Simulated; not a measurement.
Reactions of C$_{3}$H$_{10}$BN, SMILES `CCCBN`.

Program: an electronic-structure code. Geometries: PBE0-D4/def2-TZVP. ΔE: electronic, gas phase. CBS: MP2 limit from def2 TZ/QZ plus the TZ coupled-cluster correction, frozen cores. For Br, Ge, Se outer-core shells are correlated without core-valence functions, which leaves a few kJ/mol of doubt a bond. Scalar relativity is left out up to krypton. Each species was taken in one conformer, which may not be the lowest.

Order these by ΔE at CCSD(T)/CBS, lowest first. (Estimate.)
A. `CCCBN` + `FBBr` → `NBBF` + `CCCBr`
B. `CCCBN` + `C[O][GeH]([OH])[O]C` → `CC[O][GeH]([O]C)[O]C` + `CBN`
C. `CCCBN` + H₂Se → `NB[SeH]` + `CCC`
D. `CCCBN` + `CCSS` → `CCSSCC` + `CBN`

C (-17.0 kcal/mol), D (-5.4 kcal/mol), B (+7.7 kcal/mol), A (+36.6 kcal/mol).

Largest T1 diagnostic: 0.015, for `NBBF`.

Wall-clock times of runs on species here: PBE0-D4/def2-TZVP vibrational analysis (8 runs), 4.5 s to 3.1 min each. They ran on 2 threads of various AMD EPYC, Arm Neoverse and Intel Xeon processors (where recorded), plus one NVIDIA H100 GPU for one of the runs. Some shared hosts and GPUs; development build.
